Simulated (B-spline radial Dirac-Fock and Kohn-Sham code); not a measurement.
**X-ray form factors of radon in several charge states**

Level of theory: relativistic Hartree-Fock (Dirac-Fock) wave functions, averaged over the configuration; a B-spline atomic structure program.

Configurations: Rn⁵⁵⁺ [Ar] 3d10 4s2 4p1; Rn⁵⁶⁺ [Ar] 3d10 4s2; Rn⁵⁷⁺ [Ar] 3d10 4s1; Rn⁵⁸⁺ [Ar] 3d10; Rn⁶⁰⁺ [Ar] 3d8; Rn⁶³⁺ [Ar] 3d5. The first column is f₀ of Rn⁵⁵⁺, the others are differences from it.

```
s (Å⁻¹)   Rn⁵⁵⁺  Δ Rn⁵⁶⁺  Δ Rn⁵⁷⁺  Δ Rn⁵⁸⁺  Δ Rn⁶⁰⁺  Δ Rn⁶³⁺
      0  31.000   -1.000   -2.000   -3.000   -5.000   -8.000
   0.05  30.984   -0.998   -1.996   -2.994   -4.992   -7.991
    0.1  30.936   -0.991   -1.983   -2.974   -4.970   -7.964
   0.15  30.857   -0.980   -1.961   -2.942   -4.932   -7.919
    0.2  30.746   -0.964   -1.931   -2.898   -4.881   -7.856
   0.25  30.605   -0.944   -1.893   -2.842   -4.815   -7.777
    0.3  30.434   -0.921   -1.847   -2.774   -4.736   -7.681
   0.35  30.235   -0.893   -1.794   -2.696   -4.644   -7.570
    0.4  30.008   -0.863   -1.735   -2.609   -4.540   -7.444
   0.45  29.755   -0.829   -1.669   -2.512   -4.426   -7.305
    0.5  29.477   -0.792   -1.599   -2.408   -4.302   -7.153
    0.6  28.851   -0.713   -1.444   -2.179   -4.028   -6.816
    0.7  28.145   -0.627   -1.277   -1.931   -3.729   -6.444
    0.8  27.372   -0.539   -1.103   -1.673   -3.414   -6.047
    0.9  26.545   -0.451   -0.929   -1.414   -3.091   -5.635
      1  25.678   -0.365   -0.760   -1.161   -2.771   -5.218
    1.1  24.783   -0.286   -0.601   -0.922   -2.460   -4.805
    1.2  23.874   -0.214   -0.455   -0.702   -2.165   -4.403
    1.4  22.050   -0.096   -0.214   -0.337   -1.644   -3.657
    1.6  20.271   -0.018   -0.049   -0.084   -1.231   -3.013
```

Values without a named source are computed, but for edge energies of neutral atoms, which are taken from tables.
